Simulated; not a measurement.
Program: an electronic-structure code. Geometries: PBE0-D4/def2-TZVP. ΔE: electronic, gas phase. CCSD(T)/CBS adds triple-zeta CCSD(T) − MP2 to the extrapolated MP2 energy (def2 sets, frozen cores). This one scheme is used for every species. Functionals use def2-TZVPP. For Br outer-core shells are correlated without core-valence functions, which leaves a few kJ/mol of doubt a bond. Scalar relativity is left out up to krypton. One conformer a species, not always the lowest.

Reaction (ligand exchange at the Si–C bond): `O[SiH2]C(F)Br` + H–F → `O[SiH2]F` + `FCBr`

`O[SiH2]C(F)Br`:

Z-matrix (Å, degrees):
```
Si
C 1 1.904
O 1 1.635 2 110.9
H 1 1.488 2 105.6 3 -121.7
H 1 1.477 2 108.9 3 118.5
Br 2 1.947 1 109.9 3 -58.9
F 2 1.374 1 109.8 3 61.1
H 2 1.092 1 114.8 3 -176.9
H 3 0.958 1 118.4 2 -56.2
```

H–F:

Cartesian coordinates in Å:
```
F 0.407 -0.192 -0.095
H -0.407 0.192 0.095
```

`O[SiH2]F`:

```xyz
6

O     0.701   -0.297   -1.020
Si   -0.272    0.221    0.181
F     0.580    0.660    1.457
H     1.145   -1.141   -0.928
H    -0.973    1.410   -0.337
H    -1.182   -0.851    0.647
```

`FCBr`:

```xyz
5

F     0.113   -1.325    0.355
C    -0.141   -0.067   -0.072
Br    1.244    1.147    0.520
H    -0.140   -0.041   -1.160
H    -1.076    0.286    0.357
```

```json
{"level": "PBE-D4", "ΔE (kJ/mol)": "-155.1", "difference from CCSD(T)/CBS": "9.7"}
{"level": "PBE0-D4", "ΔE (kJ/mol)": "-160.4", "difference from CCSD(T)/CBS": "4.4"}
{"level": "ωB97M-V", "ΔE (kJ/mol)": "-168.3", "difference from CCSD(T)/CBS": "-3.5"}
{"level": "B2PLYP", "ΔE (kJ/mol)": "-177.3", "difference from CCSD(T)/CBS": "-12.5"}
{"level": "r2SCAN", "ΔE (kJ/mol)": "-171.6", "difference from CCSD(T)/CBS": "-6.8"}
{"level": "PBE0", "ΔE (kJ/mol)": "-166.8", "difference from CCSD(T)/CBS": "-2.0"}
{"level": "HF/def2-TZVPP", "ΔE (kJ/mol)": "-198.8", "difference from CCSD(T)/CBS": "-34.0"}
{"level": "MP2/def2-TZVPP", "ΔE (kJ/mol)": "-168.5", "difference from CCSD(T)/CBS": "-3.7"}
{"level": "CCSD/def2-TZVPP", "ΔE (kJ/mol)": "-172.5", "difference from CCSD(T)/CBS": "-7.7"}
{"level": "CCSD(T)/def2-TZVPP", "ΔE (kJ/mol)": "-168.0", "difference from CCSD(T)/CBS": "-3.2"}
{"level": "HF/def2-QZVPP", "ΔE (kJ/mol)": "-201.1", "difference from CCSD(T)/CBS": "-36.3"}
{"level": "MP2/def2-QZVPP", "ΔE (kJ/mol)": "-167.4", "difference from CCSD(T)/CBS": "-2.6"}
{"level": "SCS-MP2/def2-QZVPP", "ΔE (kJ/mol)": "-173.5", "difference from CCSD(T)/CBS": "-8.7"}
{"level": "HF/CBS(def2)", "ΔE (kJ/mol)": "-201.4", "difference from CCSD(T)/CBS": "-36.6"}
{"level": "MP2/CBS(def2)", "ΔE (kJ/mol)": "-165.3", "difference from CCSD(T)/CBS": "-0.5"}
{"level": "CCSD/CBS(def2)", "ΔE (kJ/mol)": "-169.3", "difference from CCSD(T)/CBS": "-4.5"}
{"level": "CCSD(T)/CBS", "ΔE (kJ/mol)": "-164.8", "difference from CCSD(T)/CBS": "0"}
```

Largest T1 diagnostic among the species: 0.011.

From PBE to PBE0 (25 % exact exchange), in def2-TZVPP and without D4, ΔE moves by −4.5 kJ/mol. In def2-TZVPP, CCSD(T) changes the Hartree–Fock value by +30.9 kJ/mol (the triples alone add +4.5 kJ/mol) and MP2 changes it by +30.4 kJ/mol.

CCSD(T)/CBS has its own doubt, a few kJ/mol and more with outer-core shells, so smaller differences from it don't rank the levels.

Wall times of runs on species here (2 to 9 atoms): CCSD(T)/def2-QZVPP single point, 0.75 s on 2 threads; PBE-D4/def2-TZVPP single point (4 runs), 0.2 to 2.7 s each on 2 to 4 threads; B97M-V/def2-TZVPP single point (3 runs), 0.45 to 4.7 s each on 2 threads; MP2/def2-QZVPP single point (3 runs), 5.5 to 23 s each on 2 to 4 threads; PBE0-D4/def2-TZVP relaxation (4 runs), 0.76 to 37 s each on 2 to 4 threads; PBE0-D4/def2-TZVP vibrational analysis (3 runs), 1.2 to 38 s each on 2 threads. The processor was Arm Neoverse V1 (where recorded). Some hosts were shared, so the times are rough. The program was a development build.
